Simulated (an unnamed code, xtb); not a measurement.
PBE against PBE0 for GeH2Si2, multiplicity 1. Each level is taken at its own relaxed geometries (xtb for GFN2-xTB; the unnamed code for the rest; where no basis is named, def2-TZVP; correlated levels with the program's default frozen cores; DFT functionals carry a dispersion term only where D3 is named).

The structure compared is the lowest at PBE0 among those that both levels reach and that pass the checks made (modes over 15 cm⁻¹, clear bonding, no singlet with degenerate open orbitals and, where defined, T1 under 0.022 for singlets or 0.03 for open shells and <S²> within 0.1 of the pure value). Its geometry at PBE:

```xyz
5

Ge     0.0718     2.0589    -0.0726
Si     1.0694    -0.1151     0.0086
Si    -1.0748    -0.0407    -0.0031
H      2.2625    -1.0312     0.0460
H     -2.3289    -0.8719     0.0211
```
Charge 0, spin multiplicity 1.

```csv
quantity,GFN2-xTB,PBE,PBE0,MP2
[Si]1=[SiH][GeH]=1 (Cs) above [SiH]1=[Ge]=[SiH]1 (C2v) (kcal/mol),-,10.8,___,8.4
mean Si–Ge bond (Å),2.334,2.393,___,2.365
mean Si–H bond (Å),1.478,1.505,___,1.483
mean Si–Si bond (Å),2.228,2.146,___,2.139
highest mode (cm⁻¹),2048,2097,___,2250
harmonic zero-point energy (kcal/mol),9.65,10.15,___,10.89
```

### Question
Estimate the withheld PBE0 values from the levels shown.

### Answer

- [Si]1=[SiH][GeH]=1 (Cs) above [SiH]1=[Ge]=[SiH]1 (C2v) (kcal/mol), PBE0: 10.4
- mean Si–Ge bond (Å), PBE0: 2.368
- mean Si–H bond (Å), PBE0: 1.491
- mean Si–Si bond (Å), PBE0: 2.127
- highest mode (cm⁻¹), PBE0: 2184
- harmonic zero-point energy (kcal/mol), PBE0: 10.66

PBE − PBE0: [Si]1=[SiH][GeH]=1 (Cs) above [SiH]1=[Ge]=[SiH]1 (C2v) (kcal/mol) +0.4; mean Si–Ge bond (Å) +0.025; mean Si–H bond (Å) +0.013; mean Si–Si bond (Å) +0.019; highest mode (cm⁻¹) -87; harmonic zero-point energy (kcal/mol) -0.51.

A dash: that level gave no like point that passes the checks.

Energy differences are electronic, without zero-point terms. The ab initio and DFT runs are restricted. MP2 started from a stationary point reached with PBE/def2-TZVP. Only some starts were tried; other isomers or loose complexes may lie lower. Modes are matched by rank, not by symmetry. 

PBE0 is itself an approximate functional, so these are differences between two approximations. Differences are taken before rounding.
Bonds are judged by distance (1.2 times the sum of covalent radii, 1.32 for bridging hydrogen, 1.5 where pieces are held stiffly; atoms across a flat four-ring of two O, N, S or halogen bridges, and doubly bridged s-block atoms, are not joined).
